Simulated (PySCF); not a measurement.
The PySCF input:
```python
from pyscf import gto, scf, dft

mol = gto.M(
    atom='''
C     1.11923740   -0.03272439   -0.00697492
N     0.42204774    1.12248960    0.01417623
C    -0.82487582    0.72748791    0.01555713
N    -0.87641108   -0.61852814   -0.00407798
N     0.36888823   -1.10715438   -0.01853564
H     2.18839575   -0.06992044   -0.01372567
H    -1.68578985    1.36316596    0.02996358
H    -1.67044963   -1.23947616   -0.00866946
''',
    basis='6-31g*',
    verbose=4,
)

mf = dft.RKS(mol)
mf.xc = 'scan'
mf.kernel()
```

**Question.** What does this run give for the HOMO energy, Mulliken (on the basis functions themselves) charges in atom order, HOMO-LUMO gap, dipole moment, total energy, nuclear repulsion energy?

**Answer.** 
- HOMO energy = -6.48 eV
- Mulliken (on the basis functions themselves) charges in atom order = C1 0.12, N2 -0.42, C3 0.19, N4 -0.42, N5 -0.24, H6 0.19, H7 0.20, H8 0.38
- HOMO-LUMO gap = 6.03 eV
- dipole moment = 2.86 D
- total energy = -242.1457 Eh
- nuclear repulsion energy = 166.7717 Eh
